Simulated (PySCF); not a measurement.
**Structure revision by computed shifts**

A compound C4H5Cl2FSi gives the data below (simulated from a calculation) and was assigned the structure `CC#C[SiH2]C(F)(Cl)Cl`.

¹³C{¹H} NMR (computed): δ 119.7 (C), 104.8 (C), 104.6 (C), -5.6 (CH3).

¹H NMR (300 MHz, computed): δ 4.53 (q, 2H), 0.42 (t, 3H).

Averaged over atoms made equivalent by symmetry, fast rotation or ring inversion, single conformer, non-relativistic Hamiltonian, isolated molecule. GFN2-xTB geometry; σ from GIAO-PBE0/pcSseg-1; PySCF.

Chemical shifts δ = σref − σ; TMS for ¹H and ¹³C, all at this level.

Problem. Compare with the shifts computed for the proposed structure, pairing carbons in order of shift.

Solution. Numbering as in the mapped SMILES `[CH3:1][C:2]#[C:3][SiH2:4][C:5]([F:6])([Cl:7])[Cl:8]`. Hydrogens are named by the atom that carries them.

```csv
atom,computed for proposal,given list,difference
C5,138.0,119.7,+18.3
C2,118.2,104.8,+13.4
C3,77.5,104.6,-27.1
C1,6.0,-5.6,+11.6
```

The rms difference is 18.6 ppm and the largest -27.1 ppm at C3 (alkyne carbon). The proposal doesn't fit.

Problem. Which isomer fits?

Solution. SMILES C[SiH2]C#CC(F)(Cl)Cl.

1. Carbon types of the structure: 3 × C, 1 × CH3, leaving 2 H on heteroatoms.
2. δC 119.7: propargylic fully substituted sp3 carbon bonded to 2 Cl and F; 3 electronegative neighbours deshield it.
3. δC 104.8, 104.6: alkyne carbon; the triple bond shields along its axis, which puts it between sp3 and sp2 carbons.
4. δC -5.6: methyl carbon bonded to Si; an electropositive neighbour leaves it electron-rich and shielded.
5. δH 0.42: hydrogen on a methyl carbon bonded to Si; an electropositive neighbour shields it, as in TMS itself.

The shifts were computed for this structure.

Carbons that carry Cl, above all several Cl atoms, come out too deshielded, partly because spin–orbit coupling is missing. Splittings by ¹⁹F in the carbon and heteronuclear signals aren't shown, as no couplings were computed. Shifts are as computed. Against solution values, carbons near 30 ppm lie about +3 ppm off and those near 130 ppm about +5 ppm; carbons on Cl a further +6 ppm. Of 1309 compounds with measured shifts, 239 miss one by over three times the rms of a fit or turn the order of signals round; such compounds aren't used in these exercises. No couplings were computed; multiplicities are counted from neighbouring protons, with m where these are inequivalent, close in shift, in a saturated or five-membered ring or joined by F or P, and br s for small geminal =CH2 splittings.

Of two timed runs behind this (PBE0/pcSseg-1 NMR shielding; inputs of 13 atoms), the shorter needed 47 s of wall time and the longer 51 s, on one thread of Arm Neoverse N1. The hosts were shared with other jobs, which can slow a run.
